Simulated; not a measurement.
Reactions of `C[SiH2][GeH3]`.

Computed with an electronic-structure code on PBE0-D4/def2-TZVP structures; ΔE is electronic, products minus reactants. CCSD(T)/CBS adds triple-zeta CCSD(T) − MP2 to the extrapolated MP2 energy (def2 sets, frozen cores). This one scheme is used for every species. DFT in def2-TZVPP. B3LYP here is the variant with VWN-RPA as its local correlation; programs differ in this. Elements past krypton have def2 core potentials. For Ga, Ge, Sn outer-core shells are correlated without core-valence functions, which leaves a few kJ/mol of doubt a bond. Scalar relativity is left out up to krypton. Each species was taken in one conformer, which may not be the lowest. Close contacts that the SMILES don't draw, and that count in the energies: O···B 1.68 Å in `BCO`; Ga···O 2.32 Å in `C[CH](O)[GaH2]`; O···Ga 2.40 Å in `C[CH]([GaH2])O[SiH2][GeH3]`.

| reaction | ωB97X-V (kJ/mol) | B3LYP-D4 (kJ/mol) | HF/CBS(def2) (kJ/mol) |
| --- | --- | --- | --- |
| `C[SiH2][GeH3]` + `O=CO` → `O=C[O][GeH3]` + `C[SiH3]` | -20 | -17 | -38 |
| `C[SiH2][GeH3]` + `NBF` → `C[SiH2]B(N)F` + GeH₄ | 37 | 40 | 41 |
| `C[SiH2][GeH3]` + `BCO` → `B[CH](O)[GeH3]` + `C[SiH3]` | 26 | 16 | 17 |
| `C[SiH2][GeH3]` + `CB1O[SiH2]1` → `CB1O[SiH]1[GeH3]` + `C[SiH3]` | -4 | -5 | -3 |
| `C[SiH2][GeH3]` + `C=N` → `C=N[SiH2][GeH3]` + CH₄ | -39 | -45 | -47 |
| `C[SiH2][GeH3]` + `[NH2][SnH3]` → `C[SiH2][NH][SnH3]` + GeH₄ | -47 | -46 | -62 |
| `C[SiH2][GeH3]` + HCl → `C[SiH2]Cl` + GeH₄ | -88 | -85 | -107 |
| `C[SiH2][GeH3]` + `CC(N)O` → `CNC(C)O` + `[SiH3][GeH3]` | 69 | 71 | 67 |
| `C[SiH2][GeH3]` + `C[CH](O)[GaH2]` → `C[CH]([GaH2])O[SiH2][GeH3]` + CH₄ | -91 | -100 | -106 |
| `C[SiH2][GeH3]` + ethylene → `C=C[SiH2][GeH3]` + CH₄ | -7 | -11 | -5 |

Question: Give the CCSD(T)/CBS values in the same order. (An estimate is asked.)

Answer: Computed: -16, 42, 21, -4, -39, -49, -85, 74, -93, -8 kJ/mol.

Largest T1 diagnostic: 0.016, for `O=CO`.

Wall times of runs on species here (2 to 17 atoms): PBE0-D4/def2-TZVPP single point (25 runs), 0.2 to 7 s each on 2 to 4 threads, plus one NVIDIA H100 GPU for one of the runs; PBE0-D4/def2-TZVP vibrational analysis (19 runs), 1.5 s to 2.5 min each on 2 to 4 threads, plus one NVIDIA H100 GPU for one of the runs. They ran on various AMD EPYC, Arm Neoverse and Intel Xeon processors (where recorded). Some hosts and some GPUs were shared, so the times are rough. The program was a development build.
